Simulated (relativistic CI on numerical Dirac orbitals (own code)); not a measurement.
**Rf: sensitivity of the levels to the model**

Base calculation: Dirac-Coulomb-Breit CI, KLI orbitals optimised for each configuration, a model potential for QED, valence Slater integrals scaled by 0.85, P86 correlation energy added to each configuration.

CI space (outside the closed core [Rn] 5f14): 6d2.7s2, 6d.7s2.7p, 6d2.7s.7p, 6d.7s2.8s, 6d4, 6d3.7s, 6d2.7s.7d, 6d.7s2.9s, 6d.7s2.8p, 6d.7s2.7d, 6d.7s2.6f, 6d.7s2.9p, 6d.7s2.8d, 7s2.7p2, 7s.7p3, 7s.7p2.7d, 6d2.7p2, 6d.7p3, 6d.7p2.8s, 6d.7p2.9s, 6d.7s.7p2, 7s.7p2.8s, 6d.7p2.7d, 7s.7p2.9s. Double excitations out of closed p, d and f shells are left out; levels of such configurations are missing from the list, as are those of other unlisted configurations, and high levels can miss mixing partners. These lack a partner that the ground configuration has and come out too high: 6d.7s2.8p, 6d.7s2.6f, 6d.7s2.9p, 6d.7s2.8d.

The lowest level and the first level of each name with at least 55 % of one term (blank where a level has no safe partner in the second run):

```tsv
Level	Base (cm⁻¹)	Shift (cm⁻¹)
6d2.7s2 3F_2	0.0	0.0
6d.7s2.7p 3F°_2	1654.5	+580.7
6d2.7s2 3F_3	3312.0	-1.6
6d2.7s2 3P_0	3720.1	+87.8
6d2.7s2 3P_1	6170.3	-21.9
6d2.7s2 3F_4	6252.8	+2.7
6d.7s2.7p 3D°_1	8022.4	+594.8
6d.7s2.7p 3F°_3	9318.1	+573.3
6d2.7s2 1G_4	11784.1	-22.5
6d.7s2.7p 3D°_2	12796.2	+586.0
6d.7s2.7p 3P°_1	14884.3	+590.1
6d.7s2.7p 3P°_0	14970.6	+591.0
6d.7s2.7p 3D°_3	16628.9	+587.5
6d2.7s.7p 5G°_2	17358.2	+383.6
6d.7s2.7p 3F°_4	17433.9	+575.1
6d3.7s 5F_1	19357.4	-112.8
6d2.7s.7p 5G°_3	19759.2	+374.8
6d3.7s 5F_2	20486.4	-153.9
6d3.7s 5F_3	22102.5	-212.1
6d2.7s.7p 5G°_4	22977.8	+359.8
6d.7s2.7p 1F°_3	23474.0	+594.6
7s2.7p2 3P_1	23836.0	+743.8
```

Correlation outside the listed configurations is missing or only estimated: errors of thousands of cm⁻¹ between configurations and terms are usual at this charge. Rates and lifetimes follow the computed energies and can be off by large factors. The fine structure of a lone outer electron comes out too small, for d and f at times inverted, and misplaced configurations move strength between like terms.

One thing was changed in a second run, which moved the levels as shown. Which?
A. one mean potential for all configurations
B. Breit term removed
C. self-excluded LDA correlation estimate
D. QED terms removed
E. configuration mixing switched off
F. valence Slater integrals scaled by 0.75

C. Self-excluded LDA correlation estimate. A correlation estimate moves all levels of a configuration together before mixing; mixed levels move by a weighted share.

LS names give the leading component of a level, which can be under half, so a name can repeat, a term be missing and a line seem to break the LS rules.

Two timed runs behind this took 3.5 s of wall time each, on one thread of Intel Xeon 6975P-C (Granite Rapids). The hosts were shared with other jobs.
